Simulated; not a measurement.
Consider the formal exchange of groups at a C–F bond: `FC1[SiH2]C1=S` + CH₄ → `CC1[SiH2]C1=S` + H–F.

Isolated molecules relaxed with PBE0-D4/def2-TZVP; ΔE leaves out vibrations. CCSD(T)/CBS adds triple-zeta CCSD(T) − MP2 to the extrapolated MP2 energy (def2 sets, frozen cores). This one scheme is used for every species. Functionals use def2-TZVPP.

`FC1[SiH2]C1=S`:

```xyz
8

F     1.249   -1.659    0.384
C     0.169   -0.852    0.317
Si   -0.447    0.534   -0.867
C     0.145    0.475    0.896
S     1.058    1.307    1.922
H    -0.763   -1.409    0.480
H     0.420    1.295   -1.789
H    -1.830    0.309   -1.343
```

CH₄:

Z-matrix (Å, degrees):
```
C
H 1 1.090
H 1 1.090 2 109.5
H 1 1.090 2 109.5 3 -120.0
H 1 1.090 2 109.5 3 120.0
```

`CC1[SiH2]C1=S`:

```xyz
11

C     0.855   -1.004   -0.786
C     0.014   -0.357    0.277
Si   -1.427    0.889    0.358
C     0.347    0.958    0.846
S     1.679    1.850    0.919
H     1.097   -0.285   -1.570
H     0.337   -1.853   -1.237
H     1.801   -1.359   -0.367
H    -0.328   -1.044    1.065
H    -1.864    1.730   -0.778
H    -2.512    0.474    1.273
```

H–F:

Z-matrix (Å, degrees):
```
F
H 1 0.920
```

| level | ΔE (kJ/mol) |
| --- | --- |
| r2SCAN | -47.1 |
| CAM-B3LYP | -46.5 |
| SCS-MP2/def2-TZVPP | -70.3 |
| HF/def2-QZVPP | -52.7 |

Task: What does CCSD(T)/CBS give? (Estimate.)

Result: The calculation gave: -71.6 kJ/mol. The listed levels differ from it by 24.5, 25.1, 1.3, 18.9 kJ/mol.

Task: What do rigid-rotor, harmonic-oscillator terms from PBE0-D4/def2-TZVP frequencies (298.15 K, 1 bar) make of the CCSD(T)/CBS value? (Estimate.)

Result: The calculation gave: ΔZPE = +0.6 kJ/mol, ΔH = -70.1 kJ/mol, ΔS = 1 J/(mol·K), ΔG = -70.5 kJ/mol.

Largest T1 diagnostic among the species: 0.017.

From r2SCAN to r2SCAN0 (25 % exact exchange), in def2-TZVPP and without D4, ΔE moves by −9.2 kJ/mol. At CCSD(T), def2-SVP lies +14.1 kJ/mol from the extrapolated value and def2-TZVPP +4.4 kJ/mol. Leaving LDA and LC-ωPBE aside and taking each functional with its dispersion term where it has one, the values, not all of them listed here, spread over 25.5 kJ/mol, from PBE-QIDH to BLYP-D4. LDA lies −7.6 kJ/mol from PBE without D4.

CCSD(T)/CBS has its own doubt, a few kJ/mol and more with outer-core shells, so smaller differences from it don't rank the levels.

Wall-clock times of runs on species here (2 to 11 atoms): BLYP-D4/def2-TZVPP single point (4 runs), 0.15 to 8 s each on 2 to 4 threads; PBE0-D4/def2-TZVPP single point (4 runs), 0.15 to 13 s each on 2 to 4 threads; CCSD(T)/def2-QZVPP single point (2 runs), 0.75 to 4.8 s each on 2 threads; PBE0-D4/def2-TZVP relaxation (4 runs), 0.76 s to 5.1 min each on 2 to 4 threads; MP2/def2-QZVPP single point (2 runs), 30 to 90 s each on 2 to 4 threads; CCSD(T)/def2-TZVPP single point (4 runs), 0.25 s to 5.1 min each on 2 to 4 threads. They ran on AMD EPYC or Arm Neoverse V1 (where recorded). Some hosts were shared, and the program was a development build.
